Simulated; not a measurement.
Total energies of (Me2Al-mu-Cl)2 (C₄H₁₂Al₂Cl₂) from the program at BLYP-D4/def2-TZVP, gas phase (1 Eh = 27.2114 eV = 2625.5 kJ/mol). The reference geometry is relaxed at r2SCAN-D4/def2-SVP.

Cartesian coordinates in Å:
```
Al 0.7454 -1.0524 1.0392
C 2.4404 -0.4474 1.7751
C -0.1793 -2.7306 1.3696
Cl 0.7901 -0.6937 -1.2694
Al -0.7492 1.0496 -1.0392
C -2.4464 0.4577 -1.7807
C 0.1875 2.7224 -1.3636
Cl -0.8024 0.6837 1.2681
H 2.4060 -0.3940 2.8772
H 2.7227 0.5531 1.4079
H 3.2629 -1.1359 1.5141
H -0.4165 -2.8572 2.4403
H -1.1287 -2.8016 0.8137
H 0.4382 -3.5969 1.0746
H -2.4132 0.4155 -2.8833
H -3.2661 1.1466 -1.5119
H -2.7321 -0.5454 -1.4234
H 0.4444 2.8401 -2.4308
H -0.4311 3.5935 -1.0858
H 1.1275 2.7929 -0.7917
```

```
                 state   geometry  energy (Eh)
      charge 0 singlet  reference  -1565.15698
      charge 1 doublet  reference  -1564.84178
free Al atom (doublet)          –   -242.37467
 free C atom (triplet)          –    -37.84656
free Cl atom (doublet)          –   -460.15031
 free H atom (doublet)          –     -0.49755
```

**Question.** Work out the vertical ionisation energy to the doublet.

**Answer.** E(charge 1 doublet) − E(charge 0 singlet) = -1564.84178 − (-1565.15698) = 0.31520 Eh = 8.58 eV. For comparison, −ε of the highest occupied level is 6.31 eV at this level, 2.27 eV less.

**Question.** What is the binding energy per atom against free atoms?

**Answer.** Atoms: 2 × (-242.37467) + 4 × (-37.84656) + 2 × (-460.15031) + 12 × (-0.49755) = -1562.40680 Eh. Binding: -1562.40680 − (-1565.15698) = 2.75018 Eh = 74.84 eV, or 3.74 eV for each of 20 atoms (no zero-point energy, no counterpoise term).

Timing: of two timed runs behind this (BLYP-D4/def2-TZVP single point; inputs of 20 atoms), the shorter needed 2 s of wall time and the longer 2.3 s, on one NVIDIA H100 GPU, with 2 threads of AMD EPYC 7R13. Launch command: `dft run in.yaml --threads 2 --pin off --events-out ev --progress --plain --max-ram 20480MiB --backend cuda --devices 0, --max-vram 18GiB`. The hosts and some GPUs were shared, so the times are rough. The program was a development build.
